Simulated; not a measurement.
Reaction (silylene formation by 1,1-elimination): `O=C[SiH2][SiH](O)Cl` → `O=C[SiH2]Cl` + `O[SiH]`

Calculated with an electronic-structure code (gas phase, PBE0-D4/def2-TZVP geometries, no zero-point term in ΔE). CBS: MP2 limit from def2 TZ/QZ plus the TZ coupled-cluster correction, frozen cores. This one scheme is used for every species. DFT in def2-TZVPP. Each species was taken in one conformer, which may not be the lowest.

**Question.** Is it downhill or uphill in electronic energy at CCSD(T)/CBS, and by how much? (Estimate.)

**Answer.** The calculation gave: Uphill: ΔE = +194.6 kJ/mol.

**Question.** What do these levels give: CAM-B3LYP-D4, PBE, r2SCAN0, BHLYP, LC-ωPBE, HF/CBS(def2)? (An estimate is asked.)

**Answer.** The calculation gave: CAM-B3LYP-D4 195.8, PBE 194.8, r2SCAN0 216.2, BHLYP 188.2, LC-ωPBE 211.0, HF/CBS(def2) 175.9 kJ/mol.

Largest T1 diagnostic among the species: 0.016.

The D4 term adds +16.8 kJ/mol with B3LYP and +9.4 kJ/mol with PBE0; it sums over pairs of atoms, weighted by their polarisabilities, and B3LYP, whose exchange is more repulsive, gets the larger term. In def2-TZVPP, CCSD(T) changes the Hartree–Fock value by +11.3 kJ/mol (the triples alone add +3.2 kJ/mol) and MP2 changes it by +22.9 kJ/mol.

B3LYP here is the variant with VWN-RPA as its local correlation; programs differ in this.

Wall times of runs on species here (4 to 11 atoms): LC-wPBE/def2-TZVPP single point (3 runs), 0.4 to 3.2 s each; CAM-B3LYP-D4/def2-TZVPP single point (3 runs), 0.4 to 5.5 s each; PBE0-D4/def2-TZVP relaxation (3 runs), 2.1 to 80 s each; PBE0-D4/def2-TZVP vibrational analysis (3 runs), 6 s to 3.5 min each. They ran on 2 to 4 threads of Arm Neoverse V2. The hosts were shared with other jobs. The program was a development build.
